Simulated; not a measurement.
An input meant for [Co(H2O)4(acac)]2+ (C5H15CoO6²⁺) (charge 2, singlet; scaled by 1.12).

```yaml
crystal:
  periodic: [false, false, false]
  atoms:
    - {symbol: Co, position_ang: [-1.874594, -1.849771, -0.006345]}
    - {symbol: O, position_ang: [-2.011971, -1.941096, 4.058199]}
    - {symbol: H, position_ang: [-3.534164, -0.885078, 4.966581]}
    - {symbol: H, position_ang: [-0.272707, -1.520878, 5.083839]}
    - {symbol: O, position_ang: [-1.943360, -1.961512, -4.072082]}
    - {symbol: H, position_ang: [-0.908262, -3.494479, -4.986183]}
    - {symbol: H, position_ang: [-1.492687, -0.223021, -5.085899]}
    - {symbol: O, position_ang: [1.981842, -2.158735, 0.123057]}
    - {symbol: C, position_ang: [3.713005, -0.026049, 0.082121]}
    - {symbol: C, position_ang: [6.773379, -0.811722, 0.078437]}
    - {symbol: C, position_ang: [2.852117, 2.811987, 0.004794]}
    - {symbol: C, position_ang: [0.027154, 3.712473, -0.068439]}
    - {symbol: C, position_ang: [-0.719086, 6.782373, -0.052070]}
    - {symbol: O, position_ang: [-2.130036, 2.010980, -0.114692]}
    - {symbol: H, position_ang: [8.025385, 0.734115, 1.284011]}
    - {symbol: H, position_ang: [7.096028, -2.953001, 0.916900]}
    - {symbol: H, position_ang: [7.555445, -0.768863, -2.124841]}
    - {symbol: H, position_ang: [4.497437, 4.433412, 0.004740]}
    - {symbol: H, position_ang: [0.899506, 8.037493, -1.152475]}
    - {symbol: H, position_ang: [-0.789918, 7.522874, 2.165008]}
    - {symbol: H, position_ang: [-2.811945, 7.144805, -0.992183]}
    - {symbol: O, position_ang: [-6.053381, -1.807897, 0.050959]}
    - {symbol: H, position_ang: [-7.064647, -3.014681, -1.281660]}
    - {symbol: H, position_ang: [-6.807656, 0.093940, -0.232428]}
    - {symbol: O, position_ang: [-1.891121, -6.028397, -0.086491]}
    - {symbol: H, position_ang: [-3.114803, -7.028031, 1.239513]}
    - {symbol: H, position_ang: [-0.000961, -6.811220, 0.197675]}
basis:
  gaussian: {orbitals: "6-31G*", nuclear_model: gaussian}
total_charge: 2
hamiltonian: {xc: {name: B3LYP}}
accuracy: high
scf: {omitted_lower_state_checks: [starts]}
output: {forces: true}
```

```sh
$ dft run in.yaml --threads 2 --pin off --events-out ev --progress --plain --max-ram 32768MiB --backend cuda --devices 0, --max-vram 18GiB
```

Output, abridged:

```
Functional definition: B3LYP
  name "B3LYP"
  cite "Stephens, Devlin, Chabalowski & Frisch, J. Phys. Chem. 98, 11623 (1994) doi:10.1021/j100096a001"
  cite "Becke, Phys. Rev. A 38, 3098 (1988) doi:10.1103/PhysRevA.38.3098"
  cite "Lee, Yang & Parr, Phys. Rev. B 37, 785 (1988) doi:10.1103/PhysRevB.37.785"
  cite "Vosko, Wilk & Nusair, Can. J. Phys. 58, 1200 (1980) doi:10.1139/p80-159"
  parameter a0 = 0.2
  parameter ax = 0.72
  parameter ac = 0.81
  exchange = (1 - a0 - ax)*slater_x + ax*b88_x + a0*exact_x
  correlation = (1 - ac)*vwn_rpa_c + ac*lyp_c
these checks for a lower state are left out or cut short: starts
4497 factors; integrals over basis functions are off by at most 1.7e-7 eV
mean field evaluation 1: about -54805.3391 eV, gradient 3.2e2 eV
mean field evaluation 2: about -46476.7939 eV, gradient 5.8e2 eV
mean field evaluation 4: about -52997.9520 eV, gradient 4.4e2 eV
mean field evaluation 8: about -55182.3452 eV, gradient 5.3e1 eV
mean field evaluation 16: about -55200.8514 eV, gradient 8.7e0 eV
mean field evaluation 32: about -55202.1592 eV, gradient 2.4e-2 eV
mean field evaluation 64: about -55202.1711 eV, gradient 1.0e-4 eV
mean field -55202.17106192 eV, -2028.6423691500 hartree, gradient 2.6e-8 eV, S^2 0.000000; 0 other end points of the search recorded, 0 dependent functions left out
the calculation of the forces begins
reference -55202.17121721 eV, -2028.6423748568 hartree; 59, 59 occupied and 172, 172 virtual orbitals, 4497 factors
Total energy: -55202.17121721 eV, -2028.6423748568 hartree
Atom 0 at    -1.874594    -1.849771    -0.006345 Å, force     0.117679     0.095922     0.000929 eV/Å
Atom 1 at    -2.011971    -1.941096     4.058199 Å, force     0.334481     2.172285     2.625971 eV/Å
Atom 2 at    -3.534164    -0.885078     4.966581 Å, force     2.608185    -1.633404    -1.347629 eV/Å
Atom 3 at    -0.272707    -1.520878     5.083839 Å, force    -2.944100    -0.554388    -1.543619 eV/Å
Atom 4 at    -1.943360    -1.961512    -4.072082 Å, force     2.185674     0.316843    -2.617565 eV/Å
Atom 5 at    -0.908262    -3.494479    -4.986183 Å, force    -1.597552     2.625171     1.358803 eV/Å
Atom 6 at    -1.492687    -0.223021    -5.085899 Å, force    -0.605506    -2.944528     1.524365 eV/Å
Atom 7 at     1.981842    -2.158735     0.123057 Å, force     0.890331     1.734224    -0.044010 eV/Å
Atom 8 at     3.713005    -0.026049     0.082121 Å, force    -0.697827    -0.839361     0.006528 eV/Å
Atom 9 at     6.773379    -0.811722     0.078437 Å, force     1.784625    -0.361703    -0.174190 eV/Å
Atom 10 at     2.852117     2.811987     0.004794 Å, force     0.996601     0.960989     0.002322 eV/Å
Atom 11 at     0.027154     3.712473    -0.068439 Å, force    -0.873035    -0.693227    -0.009501 eV/Å
Atom 12 at    -0.719086     6.782373    -0.052070 Å, force    -0.369071     1.784367     0.189693 eV/Å
Atom 13 at    -2.130036     2.010980    -0.114692 Å, force     1.753148     0.911171     0.044976 eV/Å
Atom 14 at     8.025385     0.734115     1.284011 Å, force    -1.321587    -1.471972    -1.134263 eV/Å
Atom 15 at     7.096028    -2.953001     0.916900 Å, force    -0.439642     2.083963    -0.779026 eV/Å
Atom 16 at     7.555445    -0.768863    -2.124841 Å, force    -0.862815    -0.016567     2.082924 eV/Å
Atom 17 at     4.497437     4.433412     0.004740 Å, force    -1.807108    -1.783389    -0.000055 eV/Å
Atom 18 at     0.899506     8.037493    -1.152475 Å, force    -1.542630    -1.325115     1.033460 eV/Å
Atom 19 at    -0.789918     7.522874     2.165008 Å, force     0.092557    -0.823127    -2.095446 eV/Å
Atom 20 at    -2.811945     7.144805    -0.992183 Å, force     2.037033    -0.476231     0.873518 eV/Å
Atom 21 at    -6.053381    -1.807897     0.050959 Å, force    -2.409174     1.032932    -2.395248 eV/Å
Atom 22 at    -7.064647    -3.014681    -1.281660 Å, force     1.563126     2.124411     2.096280 eV/Å
Atom 23 at    -6.807656     0.093940    -0.232428 Å, force     1.107311    -3.160710     0.307259 eV/Å
Atom 24 at    -1.891121    -6.028397    -0.086491 Å, force     0.992527    -2.451474     2.389988 eV/Å
Atom 25 at    -3.114803    -7.028031     1.239513 Å, force     2.150675     1.539891    -2.086496 eV/Å
Atom 26 at    -0.000961    -6.811220     0.197675 Å, force    -3.143908     1.153025    -0.309967 eV/Å
Dipole moment:     2.824817     2.814823     0.005748 e Å
Checks for a lower state left out: starts
```

In this input the coordinates are in bohr but typed as ångström. Self-consistency was reached. The result belongs to that input, not to the species as meant.

The 6-31G sets use Cartesian d functions. B3LYP takes the VWN-RPA correlation. The restricted singlet is unstable towards broken spin symmetry in Hartree–Fock (as tested in another run); at RKS B3LYP/6-31G* this wasn't settled.

Run time: the calculation behind this (27 atoms in its input) needed 31 s of wall time on one NVIDIA H100 GPU, with 2 threads of AMD EPYC 7R13. The host and GPU were shared, so the time is rough. The program was a development build.
